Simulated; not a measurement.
Relaxation path of Mo(O)F4 (intended: bonds Mo1–O2, Mo1–F3, Mo1–F4, Mo1–F5, Mo1–F6) (bond Mo1-F4 stretched by 1.4 A). Level of theory: B3LYP (VWN5)/def2-TZVP with def2 ECPs, unrestricted.

```xyz
6

Mo     0.0803    -0.2568    -0.0236
O      1.1652    -0.8778     0.9938
F     -1.1034     0.4207    -1.1337
F      0.0362     2.6423     1.2832
F      1.0420    -0.5242    -1.4977
F     -1.2205    -1.4041     0.3779
```
Charge 0, spin multiplicity 3.

Energy above the end point at the optimiser's evaluations (trial steps that it rejected included):

```csv
evaluation,kcal/mol
1,51.19
2,25.92
4,6.70
5,1.90
7,1.39
8,0.72
10,0.25
11,0.35
13,0.00
14,0.00
16,0.00
17,0.00
```

Distances along the way (Å):

| evaluation | F3–F4 | Mo1–F4 |
|---|---|---|
| 1 | 3.47 | 3.18 |
| 4 | 3.02 | 3.40 |
| 7 | 2.58 | 3.20 |
| 10 | 2.21 | 3.14 |
| 13 | 2.25 | 3.14 |
| 17 | 2.23 | 3.09 |

Outcome: it ends as a complex of F3MoO + F (closest contact F3···F4 2.2 Å); first-order saddle, 51i cm⁻¹ (Cs). Spin–orbit coupling is left out, which matters for heavy atoms. The multiplicity was held at 3; other spin states were not compared. MoOF4 is a d⁰ Mo(VI) compound with a closed-shell singlet ground state, so these triplet structures belong to an excited state. Which piece holds the spin is not read from the run. The symmetry of the start probably held the run here. Following the imaginary mode down leads 15.7 kcal/mol lower, to a minimum in which the Mo1–F4 bond has re-formed (all five intended bonds; Cs). Another start of this set ends 13.1 kcal/mol lower than that minimum (same five bonds; the other start's end against that minimum: Mo–O 1.86 against 1.65 Å; F–Mo 1.81/1.85/1.88 against 1.87/2.04 Å; sorted bond angles differing by up to 30°, perhaps another electronic state; Cs). <S²> = 2.01.
